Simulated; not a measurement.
Compare A (`[CH3][GeH2][C]1=CC1`) with its isomer B (`C=[CH][GeH]1[CH2][CH2]1`).

Isolated molecules relaxed with PBE0-D4/def2-TZVP; ΔE leaves out vibrations. CCSD(T)/CBS is the MP2 limit (def2-TZVPP, def2-QZVPP) plus CCSD(T) − MP2 in def2-TZVPP, frozen cores. DFT in def2-TZVPP. B3LYP here is the variant with VWN-RPA as its local correlation; programs differ in this. For Ge outer-core shells are correlated without core-valence functions, which leaves a few kJ/mol of doubt a bond. Scalar relativity is left out up to krypton. One conformer a species, not always the lowest.

A:

```xyz
13

C     1.4875    1.1667   -1.2038
Ge    0.5272   -0.5191   -0.9941
C    -0.5230   -0.4656    0.6156
C    -0.5993   -0.3320    1.9019
C    -1.9090   -0.5233    1.2321
H     2.0994    1.1459   -2.1066
H     2.1356    1.3344   -0.3428
H     0.7805    1.9937   -1.2760
H     1.5204   -1.6927   -0.8967
H    -0.4200   -0.7622   -2.1816
H    -0.0947   -0.1859    2.8426
H    -2.4202   -1.4836    1.3029
H    -2.5844    0.3236    1.1066
```

B:

Z-matrix (Å, degrees):
```
Ge
C 1 1.924
C 1 1.946 2 118.7
C 1 1.940 2 118.6 3 53.2
H 1 1.525 2 117.6 3 -152.2
C 2 1.328 1 123.6 3 -63.2
H 2 1.088 1 117.3 3 115.3
H 3 1.085 1 116.8 2 -5.8
H 3 1.085 1 118.7 2 -147.3
H 4 1.085 1 117.9 2 147.1
H 4 1.085 1 118.3 2 5.6
H 6 1.086 2 122.1 1 -2.4
H 6 1.086 2 121.6 1 177.6
```

(1) Which isomer does CCSD(T)/CBS put lower? Give the gap. (An estimate is asked.)

(2) Give E(B) − E(A) in kJ/mol with B3LYP, PBE-D4, HF/def2-TZVPP, r2SCAN-D4, MP2/def2-TZVPP, CCSD/def2-TZVPP, ωB97M-V. (Best estimate.)

Largest T1 diagnostic: 0.011.

## Answers

(1) The program gave: B, by 57.4 kJ/mol.

(2) Computed: B3LYP -45.9, PBE-D4 -51.0, HF/def2-TZVPP -29.8, r2SCAN-D4 -50.6, MP2/def2-TZVPP -48.0, CCSD/def2-TZVPP -47.6, ωB97M-V -46.5. None reverses the order clearly.

In def2-TZVPP, CCSD(T) changes the Hartree–Fock value by −21.2 kJ/mol (the triples alone add −3.4 kJ/mol) and MP2 changes it by −18.2 kJ/mol. From PBE to PBE0 (25 % exact exchange), in def2-TZVPP and without D4, E(B) − E(A) moves by +3.2 kJ/mol.

Wall times of runs on species here (13 atoms): PBE0-D4/def2-TZVPP single point (2 runs), 1.4 to 2.3 s each; r2SCAN-D4/def2-TZVPP single point (2 runs), 2.2 to 2.5 s each; PBE-D4/def2-TZVPP single point (2 runs), 2.2 to 3.3 s each; CCSD(T)/def2-TZVPP single point (2 runs), 4.3 to 6 s each; MP2/def2-QZVPP single point (2 runs), 4.5 to 6.5 s each; PBE0-D4/def2-TZVP relaxation (2 runs), 8.1 to 25 s each. They ran on one NVIDIA H100 GPU, with 2 threads of AMD EPYC 7R13. The hosts and some GPUs were shared, so the times are rough. The program was a development build.
